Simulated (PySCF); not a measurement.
Order these species by their calculated properties.

Species are written as SMILES; each is one conformer at its optimised geometry, gas phase, non-relativistic unless stated. Electronic properties by PySCF.

Dipoles, sizes and rotational constants follow the conformer. The torsions of the flexible species, by atom-mapped SMILES:
- `[O:1]=[C:2]([SiH3:3])[O:4][Si@H:5]([SiH3:6])[CH:7]([F:8])[F:9]`: O1–C2–O4–Si5 1°, C2–O4–Si5–Si6 -23°, O4–Si5–C7–F8 -163°
- `[CH2:1]=[C:2]([F:3])[SiH2:4][O:5][SiH2:6][SiH:7]([CH3:8])[CH3:9]`: C1–C2–Si4–O5 0°, O5–Si6–Si7–C8 73°
- `[CH3:1][c:2]1[o:3][cH:4][c:5]([C:6]([CH3:7])([CH3:8])[CH3:9])[p:10]1`: C4–C5–C6–C7 -6°
- `[CH3:1][Si:2]([CH3:3])([CH3:4])[CH2:5]/[P:6]=[CH:7]/[F:8]`: C1–Si2–C5–P6 56°, Si2–C5–P6–C7 91°
- `[CH:1]#[C:2][P@:3](=[O:4])([C:5](=[CH2:6])[CH3:7])[CH:8]([CH3:9])[CH3:10]`: C2–P3–C5–C6 126°, C2–P3–C8–C9 172°
- `[CH3:1][CH:2]=[P@:3]1([CH3:4])[CH:5]=[CH:6][C:7]([O:8][CH3:9])=[CH:10]1`: C6–C7–O8–C9 -177°

The conformers of `C=C[P@]1(=O)CC=C(CC)C1`, `FC1CCP([SiH3])CC1` and `C#CCP(C=C)CCCO` aren't listed.

Question: Rank by HOMO energy, lowest first (PBE0/pcSseg-1 at GFN2-xTB geometries).
A. `Cc1occ(C(C)(C)C)p1`
B. `FC1CCP([SiH3])CC1`
C. `C(=C)[P@]1(CC(=CC1)CC)=O`
D. `C[Si](C)(C)C/P=C/F`
E. `O=C([SiH3])O[Si@H]([SiH3])C(F)F`
F. `C[SiH]([SiH2]O[SiH2]C(F)=C)C`

Answer: E (-8.13 eV), F (-7.62 eV), C (-7.22 eV), D (-6.85 eV), B (-6.72 eV), A (-6.45 eV).

Question: Rank by smallest rotational constant, highest first (GFN2-xTB).
A. `O=C([SiH3])O[Si@H]([SiH3])C(F)F`
B. `C=C(F)[SiH2]O[SiH2][SiH](C)C`
C. `CC=[P@]1(C)C=CC(OC)=C1`
D. `[Si](C)(C)(C/P=C/F)C`
E. `C([P@](=O)(C#C)C(=C)C)(C)C`

Answer: E (0.843 GHz), D (0.669 GHz), C (0.616 GHz), A (0.461 GHz), B (0.349 GHz).

Q: Give the two extremes of that set in cm⁻¹.

A: `C=C(F)[SiH2]O[SiH2][SiH](C)C`: 0.0116 cm⁻¹; `C#C[P@](=O)(C(=C)C)C(C)C`: 0.0281 cm⁻¹.

Question: Rank by HOMO–LUMO gap, lowest first (PBE0/pcSseg-1 at GFN2-xTB geometries).
A. `FC1CCP([SiH3])CC1`
B. `Cc1occ(C(C)(C)C)p1`
C. `C[Si](C)(C)C/P=C/F`
D. `C1=C[P@](=CC)(C)C=C1OC`
E. `C=C[P@]1(=O)CC=C(CC)C1`
F. `C#CCP(C=C)CCCO`

Answer: D (3.29 eV), C (5.44 eV), B (5.84 eV), F (6.29 eV), E (6.65 eV), A (6.95 eV).

Question: Rank by dipole moment, highest first (PBE0/pcSseg-1 at GFN2-xTB geometries).
A. `Cc1occ(C(C)(C)C)p1`
B. `C=C(F)[SiH2]O[SiH2][SiH](C)C`
C. `C#C[P@](=O)(C(=C)C)C(C)C`
D. `C[Si](C)(C)C/P=C/F`

Answer: C (4.05 D), D (2.81 D), B (2.60 D), A (0.93 D).

Cost: 9 timed runs behind this (PBE0/pcSseg-1 NMR shielding; inputs of 17 to 23 atoms) took 39 s to 2.7 min of wall time each (median 65 s), on one thread of various Arm Neoverse and Intel Xeon processors (where recorded). Some hosts were shared with other jobs.
